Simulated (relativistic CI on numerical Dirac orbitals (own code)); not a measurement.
Pa51+: sensitivity of the levels to the model

Base calculation: Dirac-Coulomb-Breit CI, separate exchange-only KLI orbitals for each configuration, model QED, unscaled Slater integrals.

Configuration list (outside the closed core [Ar] 3d10): 4s²4p⁶4d⁴, 4s²4p⁶4d³4f, 4s²4p⁵4d⁵, 4s4p⁶4d⁵, 4s4p⁶4d⁴4f, 4s²4p⁶4d³5s, 4s²4p⁶4d³5d, 4s²4p⁶4d³5g, 4p⁶4d⁶, 4p⁵4d⁷, 4s²4p⁶4d²5s², 4s²4p⁶4d4f5s², 4s4p⁶4d²4f5s², 4s²4p⁶4d5s²5d. Double excitations out of closed p, d and f shells are left out; levels of such configurations are missing from the list, as are those of other unlisted configurations, and high levels can miss mixing partners.

Variants: (1) Breit term removed; (2) only the first configuration. Shifts of the energy above 4s²4p⁶4d⁴ ³P0, in cm⁻¹, for the lowest level and the first level of each name with at least 55 % of one term (blank where a level changes its place among those of its configuration and J or its character, or is not in the variant):

```tsv
Level	Base	Δ(1)	Δ(2)
4s²4p⁶4d⁴ ³P0	0	0	0
4s²4p⁶4d⁴ ⁵D0	840407	+15667	-9
4s²4p⁶4d⁴ ³H5	883016	+19585	-1095
4s²4p⁶4d⁴ ¹I6	899102	+21321	-1502
4s²4p⁶4d⁴ ³G5	1333847	+27480	-439
4s²4p⁶4d⁴ ³H6	1338442	+28791	-1521
4s²4p⁶4d⁴ ³P1	1440208	+23511	+2073
4s²4p⁶4d⁴ ¹G4	1446365	+25962	+666
```

At this charge energies of transitions that change n are usually good to better than 1 %, and those within a shell (Δn = 0) to a few per cent.

Ionisation energy from the two ground configurations alone: base 2967.65 eV; Breit term removed 2970.41 eV. The NIST ASD value (theoretical) is 2968 eV.

LS names give the leading component of a level, which can be under half, so a name can repeat, a term be missing and a line seem to break the LS rules.

Time and hardware: 3 timed runs behind this took 0.06 to 1.3 s of wall time each, on one thread of Arm Neoverse V2. The hosts were shared, so the times are rough.
